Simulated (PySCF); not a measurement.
Several orderings of computed values.

All species are isolated and taken at one optimised geometry, non-relativistic unless stated; the electronic structure was computed with PySCF and density fitting.

Dipoles, sizes and rotational constants follow the conformer. The torsions of the flexible species, by atom-mapped SMILES:
- `[N:1]#[C:2][S:3][c:4]1[cH:5][cH:6][s:7][cH:8]1`: C2–S3–C4–C5 21°
- `[CH3:1][CH2:2][c:3]1[n:4][n:5][c:6]([CH3:7])[n:8]1[CH3:9]`: C1–C2–C3–N4 -100°
- `[CH3:1][O:2][c:3]1[cH:4][cH:5][c:6]([O:7][CH3:8])[n:9][cH:10]1`: C1–O2–C3–C4 180°, C5–C6–O7–C8 180°
- `[CH3:1][CH2:2][CH2:3][CH2:4][n:5]1[cH:6][cH:7][n:8][n:9]1`: C1–C2–C3–C4 179°, C2–C3–C4–N5 -66°, C3–C4–N5–C6 -78°
- `[CH2:1]=[CH:2][P@@:3]([CH3:4])(=[O:5])[P:6]([CH3:7])[CH3:8]`: C1–C2–P3–C4 -127°, C2–P3–P6–C7 -77°
- `[CH2:1]=[CH:2][CH2:3][P@@:4]([CH3:5])(=[S:6])[CH2:7][CH3:8]`: C1–C2–C3–P4 113°, C2–C3–P4–C5 -66°, C3–P4–C7–C8 -74°
- `[CH3:1][c:2]1[cH:3][n:4]([CH:5]([CH3:6])[CH3:7])[n:8][n:9]1`: C3–N4–C5–C6 61°
- `[CH3:1][CH2:2][c:3]1[cH:4][n:5][n:6]([CH2:7][CH3:8])[n:9]1`: C1–C2–C3–C4 87°, N5–N6–C7–C8 -87°
- `[CH3:1][N:2]([CH3:3])[C:4](=[O:5])[C@H:6]1[CH:7]=[CH:8][C:9]1=[O:10]`: C1–N2–C4–O5 180°, N2–C4–C6–C7 -175°

The conformers of `CO[SiH2]OCOC(=O)O[SiH3]` aren't listed.

(1) Rank by smallest rotational constant, lowest first (GFN2-xTB).
A. `CCCCn1ccnn1`
B. `c1(cscc1)SC#N`
C. `CCc1nnc(C)n1C`
D. `COc1ccc(OC)nc1`

(2) By how much do the two ends of that ranking differ?

(3) Rank by HOMO energy, highest first (PBE0/pcSseg-1 at GFN2-xTB geometries).
A. `COc1ccc(OC)nc1`
B. `CO[SiH2]OCOC(=O)O[SiH3]`
C. `C=C[P@@](C)(=O)P(C)C`
D. `CCCCn1ccnn1`
E. `N#CSC1=CSC=C1`
F. `C=CC[P@@](C)(=S)CC`

(4) Give the two extremes of that set in hartree.

(5) Rank by HOMO–LUMO gap, highest first (PBE0/pcSseg-1 at GFN2-xTB geometries).
A. `n1(c(nnc1CC)C)C`
B. `COc1ncc(OC)cc1`
C. `C([P@](C)(=S)CC=C)C`
D. `CC1=CN(C(C)C)N=N1`
E. `CO[SiH2]OCOC(=O)O[SiH3]`

(6) By how much do the two ends of that ranking differ?

(7) Rank by dipole moment, highest first (PBE0/pcSseg-1 at GFN2-xTB geometries).
A. `C1=CC(=O)[C@H]1C(N(C)C)=O`
B. `CCc1cnn(CC)n1`
C. `CCC1=NN=C(C)N1C`
D. `N#CSc1ccsc1`
E. `O=[P@@](P(C)C)(C=C)C`
F. `COc1ccc(OC)nc1`
G. `CCCCn1ccnn1`

(8) By how much do the two ends of that ranking differ?

Results:

(1) D (0.640 GHz), B (0.743 GHz), A (0.880 GHz), C (0.994 GHz).

(2) By 0.354 GHz, between `CCc1nnc(C)n1C` and `COc1ccc(OC)nc1`.

(3) A (-6.18 eV), F (-6.37 eV), C (-6.74 eV), E (-7.11 eV), D (-7.52 eV), B (-8.07 eV).

(4) `CO[SiH2]OCOC(=O)O[SiH3]`: -0.297 Eh; `COc1ccc(OC)nc1`: -0.227 Eh.

(5) E (7.99 eV), A (7.45 eV), D (7.29 eV), C (6.32 eV), B (5.53 eV).

(6) By 2.46 eV, between `CO[SiH2]OCOC(=O)O[SiH3]` and `COc1ccc(OC)nc1`.

(7) C (6.10 D), G (4.57 D), D (3.56 D), A (2.49 D), E (2.20 D), F (1.47 D), B (0.50 D).

(8) By 5.60 D, between `CCc1nnc(C)n1C` and `CCc1cnn(CC)n1`.

Run times: 10 timed runs behind this (PBE0/pcSseg-1 NMR shielding; inputs of 11 to 21 atoms) took 29 s to 2.8 min of wall time each (median 1.8 min), on one thread of various Arm Neoverse and Intel Xeon processors (where recorded). Some hosts were shared with other jobs.
